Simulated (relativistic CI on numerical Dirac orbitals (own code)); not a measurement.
# No³⁺ (5f13) in a crystal field

Calculated by Dirac-Coulomb-Breit CI, orbitals from a KLI potential per configuration, model QED, valence Slater integrals scaled by 0.7, one configuration in a parametric crystal field (own radial code).

Field parameters in Wybourne normalisation. The field is a parameter set, without covalency.

S is read from ⟨S²⟩ = S(S + 1).

Powder χT (cm³ K mol⁻¹) by Van Vleck's formula, with temperature-independent terms:

```
                                                                                                             Field   2 K   5 K  10 K  20 K  50 K  100 K  200 K  300 K
C2v, B20 = 1210, B22 = 550, B40 = 660, B42 = 1390, B44 = -100, B60 = -1610, B62 = 220, B64 = -160, B66 = -330 cm⁻¹  1.58  1.58  1.59  1.61  1.67   1.76   1.95   2.11
                                  D3d, B20 = -3180, B40 = -540, B43 = 2060, B60 = 1650, B63 = 1050, B66 = 530 cm⁻¹  1.73  1.73  1.74  1.76  1.81    1.9   2.06   2.17
                                                            D3h, B20 = 1710, B40 = 450, B60 = 160, B66 = 1600 cm⁻¹  1.37  1.39  1.42  1.48  1.68   1.97   2.27   2.38
                                            D4h, B20 = 4780, B40 = 4800, B44 = -2560, B60 = 1590, B64 = -1310 cm⁻¹  1.36  1.37  1.37  1.39  1.42   1.49   1.61   1.74
                                             D4h, B20 = 4080, B40 = 5180, B44 = 3480, B60 = -1380, B64 = -990 cm⁻¹  1.21  1.22  1.23  1.25  1.31   1.41   1.61   1.79
                                           D4h, B20 = -1120, B40 = -1050, B44 = -1910, B60 = -990, B64 = 2460 cm⁻¹  1.23  1.24  1.26   1.3  1.42   1.62   1.91   2.09
```

Question: For C2v, B20 = 1210, B22 = 550, B40 = 660, B42 = 1390, B44 = -100, B60 = -1610, B62 = 220, B64 = -160, B66 = -330 cm⁻¹: what effective moment follows at 300 K?

Answer: μ_eff = √(8χT) = 4.10 μB. The LS value g√(J(J + 1)) of the free ion's ²F°7/2 level is 4.54 μB.
